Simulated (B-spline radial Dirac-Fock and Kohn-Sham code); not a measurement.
## Form factor and incoherent scattering function of Po¹⁰⁺

System: polonium as Po¹⁰⁺, [Xe] 4f14 5d6.

Model: Dirac-Fock densities. Program: an atomic code on a B-spline grid. f₀ is the Fourier transform of the spherical electron density, S the Waller-Hartree incoherent function, and s = sin θ/λ.

```csv
s (Å⁻¹),f₀,S
0,74.000,0.000
0.05,73.614,0.343
0.1,72.485,1.322
0.15,70.693,2.801
0.2,68.359,4.605
0.25,65.626,6.569
0.3,62.644,8.575
0.35,59.552,10.555
0.4,56.466,12.485
0.45,53.475,14.363
0.5,50.637,16.193
0.6,45.529,19.707
0.7,41.177,22.971
0.8,37.454,25.914
0.9,34.205,28.522
1,31.312,30.839
1.1,28.707,32.936
1.2,26.361,34.875
1.4,22.422,38.426
1.6,19.442,41.647
1.8,17.278,44.596
2,15.710,47.287
2.5,13.058,52.814
3,10.881,56.733
3.5,8.900,59.550
4,7.311,61.707
5,5.444,64.866
6,4.571,67.054
```

f₀ starts at the number of electrons, 74, and has fallen to half at s ≈ 0.81 Å⁻¹. The sum of ⟨r²⟩ over the electrons is 21.07 bohr².

Values without a named source are computed, but for edge energies of neutral atoms, which are taken from tables.
